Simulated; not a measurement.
Born–Oppenheimer molecular dynamics of ClH$_{5}$Sn (7 atoms, charge 0, multiplicity 1). It starts at the highest image of a converged band. Of that band: A vibrational analysis at the climbing image gives 2 clearly imaginary modes (1015i, 100i cm⁻¹): a point of higher order, so a lower path passes nearby.

These are results of RKS BLYP-D4/def2-SVP, not measurements.

```json
{
 "ensemble": "NVE (velocity Verlet)",
 "time step": "0.5 fs",
 "steps asked": "200",
 "starting velocities drawn for": "300 K",
 "seed": "2309"
}
```

Frames 0.5 fs apart, positions in Å, forces in eV/Å.

Velocities at 15 fs (Å/ps):

```
Sn 0.23 0.06 -0.63
Cl 0.37 -0.22 1.91
H 1.00 -0.89 -8.44
H -3.58 6.02 2.82
H 1.63 -10.95 8.41
H -5.58 0.19 7.89
H -33.26 6.12 -4.19
```

```xyz
7
Properties=species:S:1:pos:R:3:forces:R:3 time_fs=15 energy_less_start_eV=0.102 T=143
Sn -0.202 0.000 -0.186 0.35 0.11 0.74
Cl -0.145 -0.002 2.762 0.21 -0.02 -0.64
H 1.510 0.085 -0.026 0.05 -0.10 -0.02
H -0.837 1.301 -1.067 -0.09 0.67 -0.05
H -0.931 -1.322 -0.939 0.06 -0.75 -0.09
H -1.970 0.014 0.865 -0.24 0.01 0.38
H -1.520 -0.019 1.655 -0.34 0.09 -0.33
7
Properties=species:S:1:pos:R:3:forces:R:3 time_fs=15.5 energy_less_start_eV=0.086 T=167
Sn -0.202 0.000 -0.186 0.37 0.10 0.78
Cl -0.145 -0.002 2.763 0.24 -0.02 -0.67
H 1.510 0.085 -0.030 0.06 -0.10 -0.03
H -0.839 1.304 -1.065 -0.08 0.63 -0.02
H -0.930 -1.328 -0.935 0.06 -0.71 -0.06
H -1.974 0.014 0.870 -0.32 0.01 0.33
H -1.537 -0.016 1.653 -0.32 0.08 -0.32
7
Properties=species:S:1:pos:R:3:forces:R:3 time_fs=16 energy_less_start_eV=0.069 T=194
Sn -0.202 0.000 -0.186 0.39 0.09 0.80
Cl -0.145 -0.002 2.764 0.27 -0.01 -0.71
H 1.511 0.084 -0.035 0.07 -0.09 -0.04
H -0.841 1.310 -1.064 -0.08 0.57 0.02
H -0.929 -1.336 -0.931 0.07 -0.65 -0.03
H -1.978 0.014 0.875 -0.42 0.02 0.26
H -1.555 -0.012 1.649 -0.30 0.07 -0.29
7
Properties=species:S:1:pos:R:3:forces:R:3 time_fs=16.5 energy_less_start_eV=0.049 T=224
Sn -0.202 0.000 -0.186 0.40 0.08 0.81
Cl -0.145 -0.002 2.765 0.31 -0.01 -0.76
H 1.512 0.083 -0.039 0.07 -0.09 -0.05
H -0.843 1.317 -1.063 -0.06 0.50 0.06
H -0.927 -1.346 -0.927 0.08 -0.57 0.01
H -1.982 0.014 0.880 -0.53 0.03 0.16
H -1.574 -0.009 1.645 -0.27 0.06 -0.24
7
Properties=species:S:1:pos:R:3:forces:R:3 time_fs=17 energy_less_start_eV=0.029 T=255
Sn -0.202 0.000 -0.187 0.41 0.07 0.82
Cl -0.144 -0.003 2.766 0.35 -0.01 -0.80
H 1.513 0.082 -0.043 0.07 -0.09 -0.07
H -0.846 1.324 -1.061 -0.04 0.42 0.11
H -0.926 -1.357 -0.923 0.10 -0.48 0.06
H -1.988 0.014 0.887 -0.65 0.03 0.03
H -1.593 -0.005 1.641 -0.23 0.04 -0.15
7
Properties=species:S:1:pos:R:3:forces:R:3 time_fs=17.5 energy_less_start_eV=0.010 T=285
Sn -0.201 0.000 -0.187 0.41 0.06 0.82
Cl -0.144 -0.003 2.767 0.38 0.00 -0.85
H 1.514 0.080 -0.048 0.08 -0.09 -0.08
H -0.848 1.333 -1.059 -0.03 0.34 0.16
H -0.924 -1.369 -0.919 0.12 -0.38 0.10
H -1.996 0.015 0.893 -0.77 0.04 -0.12
H -1.613 -0.001 1.636 -0.19 0.03 -0.03
7
Properties=species:S:1:pos:R:3:forces:R:3 time_fs=18 energy_less_start_eV=-0.008 T=313
Sn -0.201 0.000 -0.187 0.40 0.05 0.82
Cl -0.144 -0.003 2.767 0.41 0.00 -0.91
H 1.515 0.079 -0.053 0.08 -0.08 -0.09
H -0.851 1.343 -1.057 0.00 0.25 0.21
H -0.923 -1.382 -0.915 0.14 -0.28 0.15
H -2.006 0.015 0.899 -0.89 0.04 -0.29
H -1.633 0.002 1.631 -0.13 0.03 0.10
7
Properties=species:S:1:pos:R:3:forces:R:3 time_fs=18.5 energy_less_start_eV=-0.026 T=341
Sn -0.201 0.000 -0.187 0.39 0.04 0.82
Cl -0.144 -0.003 2.768 0.43 0.00 -0.96
H 1.517 0.077 -0.058 0.07 -0.08 -0.11
H -0.854 1.353 -1.055 0.02 0.15 0.26
H -0.920 -1.396 -0.910 0.16 -0.17 0.19
H -2.017 0.016 0.904 -1.00 0.04 -0.45
H -1.653 0.006 1.626 -0.08 0.02 0.24
7
Properties=species:S:1:pos:R:3:forces:R:3 time_fs=19 energy_less_start_eV=-0.045 T=369
Sn -0.201 0.000 -0.188 0.38 0.02 0.82
Cl -0.143 -0.003 2.768 0.45 0.01 -1.02
H 1.519 0.075 -0.064 0.07 -0.08 -0.12
H -0.856 1.364 -1.051 0.04 0.06 0.31
H -0.918 -1.410 -0.905 0.19 -0.07 0.23
H -2.031 0.016 0.908 -1.09 0.04 -0.58
H -1.674 0.010 1.622 -0.04 0.01 0.36
7
Properties=species:S:1:pos:R:3:forces:R:3 time_fs=19.5 energy_less_start_eV=-0.065 T=401
Sn -0.201 0.001 -0.188 0.37 0.01 0.83
Cl -0.143 -0.003 2.769 0.45 0.01 -1.08
H 1.521 0.072 -0.069 0.06 -0.07 -0.13
H -0.859 1.375 -1.047 0.06 -0.03 0.35
H -0.915 -1.424 -0.899 0.20 0.03 0.27
H -2.048 0.017 0.911 -1.14 0.04 -0.66
H -1.695 0.014 1.619 -0.01 0.01 0.43
7
Properties=species:S:1:pos:R:3:forces:R:3 time_fs=20 energy_less_start_eV=-0.088 T=437
Sn -0.201 0.001 -0.188 0.35 -0.01 0.84
Cl -0.142 -0.003 2.769 0.45 0.01 -1.14
H 1.523 0.070 -0.075 0.05 -0.07 -0.14
H -0.861 1.386 -1.042 0.08 -0.11 0.38
H -0.911 -1.438 -0.893 0.22 0.13 0.30
H -2.067 0.018 0.912 -1.14 0.04 -0.67
H -1.715 0.018 1.617 -0.01 0.01 0.44
7
Properties=species:S:1:pos:R:3:forces:R:3 time_fs=20.5 energy_less_start_eV=-0.116 T=479
Sn -0.200 0.001 -0.188 0.33 -0.02 0.85
Cl -0.142 -0.003 2.769 0.43 0.02 -1.20
H 1.525 0.067 -0.081 0.04 -0.06 -0.14
H -0.863 1.396 -1.037 0.10 -0.18 0.41
H -0.907 -1.452 -0.886 0.23 0.21 0.32
H -2.089 0.019 0.912 -1.09 0.04 -0.59
H -1.736 0.022 1.615 -0.05 0.00 0.37
```

Of the whole run (100 fs, mean temperature of the second half 2232 K): The conserved energy stayed within 0.077 meV per atom of its start (net change 0.014 meV per atom), so the integration is sound. The kinetic energy rose, since the run started high on the potential surface and went downhill. It ends in pieces (ClH3Sn + H2), so much of that is their flight and rotation, not heat. A run of 0.1 ps of so small a system gives no equilibrium averages. The orbitals stay closed-shell, which can raise the energy where a bond breaks towards radicals; this wasn't checked here.

The run took 100 s on 1 thread of AMD EPYC 9R45 96-Core Processor (Zen 5) (shared host), peak memory 0.14 GiB.
